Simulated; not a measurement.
The numbers below are computed, except where a source is named.
These are the eigenvalues of the occupied orbitals of an atom or ion with whole-number occupations (hartree). Code: a radial shooting solver on a logarithmic mesh with Libxc functionals. Model: non-relativistic Kohn-Sham, PBE, spin-polarised, spherical densities, point nucleus.

1s up: -3053.300
1s down: -3053.299
2s up: -517.8422
2s down: -517.8416
2p up: -499.1909
2p down: -499.1896
3s up: -125.1453
3s down: -125.1443
3p up: -116.2199
3p down: -116.2186
3d up: -99.55839
3d down: -99.55726
4s up: -28.77242
4s down: -28.77055
4p up: -24.81166
4p down: -24.80963
4d up: -17.48280
4d down: -17.48064
4f up: -7.49799
4f down: -7.49564
5s up: -5.33432
5s down: -5.32877
5p up: -3.96024
5p down: -3.95426
5d up: -1.69046
5d down: -1.67844
6s up: -0.79570
6s down: -0.72291
6p up: -0.50563

Which element is it, and in what charge state? The configuration may be excited. Open shells, if any, are filled with parallel spins first.

Answer. Z = 84, polonium, charge +1: Po+ in [Hg] 6p3. The list shows which subshells hold electrons but not how many an open one holds; the 1s level, -3053.3 hartree, gives Z - s = 78.1 by -(Z - s)^2/2, which with screening narrows Z to a few neighbours, and the depths of the outer levels then fix element, charge and occupations together.

Cost: the run behind this needed 0.44 s of wall time on one thread (processor not recorded).
